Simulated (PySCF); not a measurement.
Molecule: `CN[SiH2][SiH2]P`, CH10NPSi2.

Geometry:
| atom | x (Å) | y (Å) | z (Å) |
| --- | --- | --- | --- |
| C1 | -2.874 | 0.509 | 0.367 |
| N2 | -1.596 | 0.207 | -0.233 |
| Si3 | -0.140 | -0.092 | 0.658 |
| Si4 | 1.666 | 0.057 | -0.830 |
| P5 | 3.569 | -0.471 | 0.293 |
| H6 | -3.488 | 1.137 | -0.301 |
| H7 | -3.473 | -0.384 | 0.632 |
| H8 | -2.724 | 1.085 | 1.293 |
| H9 | -1.662 | -0.182 | -1.167 |
| H10 | -0.029 | 0.948 | 1.728 |
| H11 | -0.054 | -1.425 | 1.358 |
| H12 | 1.817 | 1.460 | -1.327 |
| H13 | 1.429 | -0.824 | -2.020 |
| H14 | 3.220 | -1.851 | 0.417 |
| H15 | 4.343 | -0.678 | -0.889 |

Geometry PBE0-D3(BJ)/def2-SVP throughout; GIAO in PySCF 2.14, gas phase, one conformer, non-relativistic; equivalent atoms averaged; basis pcSseg-1.

Problem. How do the absolute shieldings σ depend on the functional? (a selection of nuclei; ppm; last column core-seconds on shared hosts with different chips, so compare them loosely; the GGAs took longer than the global hybrids here, which isn't the general rule, and the cause wasn't traced)

Solution. 
```tsv
functional	kind	C1	N2	Si3	P5	H10/H11	H12/H13	H6/H7/H8	H14/H15	H9	core-s
HF	Hartree–Fock	159.6	270.1	434.5	630.9	27.46	28.03	29.11	30.13	32.40	8.1
LDA	LDA	145.0	255.5	362.1	601.6	25.53	26.52	28.03	29.03	31.56	17
PBE	GGA	143.7	249.6	379.3	596.3	26.15	27.09	28.41	29.51	31.92	22
BLYP	GGA	138.3	243.0	369.4	572.6	26.47	27.37	28.54	29.78	32.05	22
BP86	GGA	143.1	249.7	378.2	592.8	26.23	27.16	28.48	29.58	31.98	23
OPBE	GGA	149.8	253.0	402.4	613.1	26.28	27.16	28.49	29.50	31.88	23
KT2	GGA	146.2	251.5	403.8	617.3	26.15	27.11	28.38	29.50	31.93	24
KT3	GGA	145.8	247.5	408.3	606.2	26.54	27.42	28.55	29.73	31.98	25
B97-D	GGA	142.8	247.4	391.0	587.2	26.59	27.46	28.62	29.76	32.08	24
B3LYP	global hybrid	143.7	250.7	381.9	587.1	26.67	27.48	28.65	29.81	32.10	16
PBE0	global hybrid	149.6	258.1	394.5	611.9	26.46	27.27	28.57	29.60	32.02	17
mPW1PW91	global hybrid	148.6	256.9	393.0	607.0	26.56	27.36	28.63	29.67	32.06	17
WP04	global hybrid	136.1	239.8	380.0	547.0	27.51	28.16	29.01	30.22	32.07	18
B97-2	global hybrid	148.6	255.5	399.7	606.3	26.67	27.46	28.68	29.72	32.10	16
BHandHLYP	global hybrid	150.2	259.3	400.6	604.5	26.96	27.66	28.79	29.89	32.17	18
CAM-B3LYP	range-separated hybrid	148.3	258.0	387.2	597.7	26.70	27.47	28.64	29.78	32.10	26
wB97X-D	range-separated hybrid	149.9	259.8	396.0	608.7	26.68	27.45	28.72	29.76	32.15	24
LC-wPBE	range-separated hybrid	155.9	267.8	401.1	620.2	26.76	27.49	28.76	29.73	32.16	30
```

Problem. Which nucleus among those listed moves most, in ppm?

Solution. P5 (phosphorus bonded to Si, 2 H): from 547.0 ppm with WP04 to 630.9 ppm with HF. The smallest spread is 0.84 ppm, at H9. Proton shifts span only some 12 ppm, so a few tenths of a ppm matter as much there as several ppm in carbon.
